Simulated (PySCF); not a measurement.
Whose spectrum? (nanographene)

All values: TDDFT CAM-B3LYP/6-31G*, gas phase, PySCF SCF with an in-house response code, fitting set def2-universal-JFIT up to Ne and JKFIT beyond, grid level 1 (kernel 0), vertical, one conformer each, geometries GFN2-xTB; core orbitals frozen in the response, virtual orbitals above 1.5 Eh left out. The lowest 6 singlets were sought, and the brightest is taken among them. The runs took 6 to 70 CPU minutes each on shared server CPUs.

Some members have small gaps, where a closed-shell solution may not be the ground state.

One system has its HOMO at -5.93 eV, its LUMO at -1.05 eV and these singlet states:

```tsv
state	eV	f
S1	3.09	0.227
S2	3.18	0.000
S3	3.98	0.000
S4	4.10	0.000
S5	4.29	1.582
S6	4.31	0.000
```

Which is it?
A. c1cc2ccc3cc4ccc5ccc6ccc7cc8ccc1c1c2c3c2c4c5c6c7c2c81 (C32H14)
B. c1cc2ccc3cc4cc5cc6ccc7ccc8ccc9cc%10cc%11cc%12ccc1c1c2c3c2c4c3c5c4c6c7c8c9c4c%10c3c%11c2c%121 (C48H18)
C. c1cc2ccc3ccc4ccc5ccc6ccc1c1c2c3c4c5c61 (C24H12)

A.

How do the candidates compare?


```json
{"system": "c1cc2ccc3cc4cc5cc6ccc7ccc8ccc9cc%10cc%11cc%12ccc1c1c2c3c2c4c3c5c4c6c7c8c9c4c%10c3c%11c2c%121", "HOMO / eV": "-5.12", "LUMO / eV": "-2.02", "S1 / eV": "1.78", "f(S1)": "0.258", "brightest state sought / eV": "1.78"}
{"system": "c1cc2ccc3cc4ccc5ccc6ccc7cc8ccc1c1c2c3c2c4c5c6c7c2c81", "HOMO / eV": "-5.93", "LUMO / eV": "-1.05", "S1 / eV": "3.09", "f(S1)": "0.227", "brightest state sought / eV": "4.29"}
{"system": "c1cc2ccc3ccc4ccc5ccc6ccc1c1c2c3c4c5c61", "HOMO / eV": "-6.58", "LUMO / eV": "-0.31", "S1 / eV": "3.56", "f(S1)": "0.000", "brightest state sought / eV": "4.72"}
```

Hardware for the timed run behind this: 4 threads of Arm Neoverse N1. The host was shared with other jobs.
